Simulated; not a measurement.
Mo12+, configuration [Ne] 3s2 3p5 3d10 4s2 4p1 (not the ground configuration).

Calculated with a radial shooting solver on a logarithmic mesh with Libxc functionals: scalar-relativistic Kohn-Sham, r2SCAN, spin-polarised, spherical densities, finite nucleus; open shells are filled with parallel spins first (spin-orbit coupling, left out, can overturn this in heavy ions); meta-GGA in the generalised Kohn-Sham scheme; Fermi nuclear charge, rms radius 4.4091 fm.

Energy parts (hartree):
total: -3988.17483
kinetic: 4114.10402
electron-nucleus: -9317.23288
Hartree: 1329.53389
exchange-correlation: -114.57987

Orbitals (lengths in bohr, moments of r in powers of bohr; <r^-3> diverges for s and p1/2; r(90%) holds 90 % of the orbital's charge):
orbital,occ.,eigenvalue (hartree),<r^4>,<r^-3>,r(90%)
1s up,1,-740.5693,7.220e-06,-,0.0630
1s down,1,-740.4871,7.218e-06,-,0.0630
2s up,1,-113.6531,0.001328,-,0.237
2s down,1,-113.6367,0.001327,-,0.237
2p up,3,-102.6462,0.0009522,2560,0.218
2p down,3,-102.5841,0.0009522,2558,0.218
3s up,1,-27.34605,0.06349,-,0.621
3s down,1,-27.20697,0.06366,-,0.622
3p up,3,-23.67872,0.06852,442.6,0.635
3p down,2,-23.53616,0.06874,441.5,0.635
3d up,5,-17.76060,0.06873,59.48,0.636
3d down,5,-17.64054,0.06866,59.63,0.636
4s up,1,-10.25671,1.513,-,1.37
4s down,1,-10.10886,1.522,-,1.37
4p up,1,-9.06020,1.855,98.32,1.44
4p down,0,-8.91459,1.859,98.64,1.44

The highest occupied level is 4p up at -246.54 eV. Summed over all electrons, <r^2> = 6.771 bohr^2, which gives a Langevin (diamagnetic) susceptibility term of -5.36 x 10^-6 cm^3/mol. The spin density at the nucleus is 0.470 e/bohr^3 (1s -5.899, 2s 3.379, 3s 3.178, 4s -0.189). The density falls to 0.001 e/bohr^3 at r = 2.04 bohr. Spin moment in Bohr magnetons: 2.

Time and hardware: the run behind this needed 0.15 s (wall time) on one thread (processor not recorded).
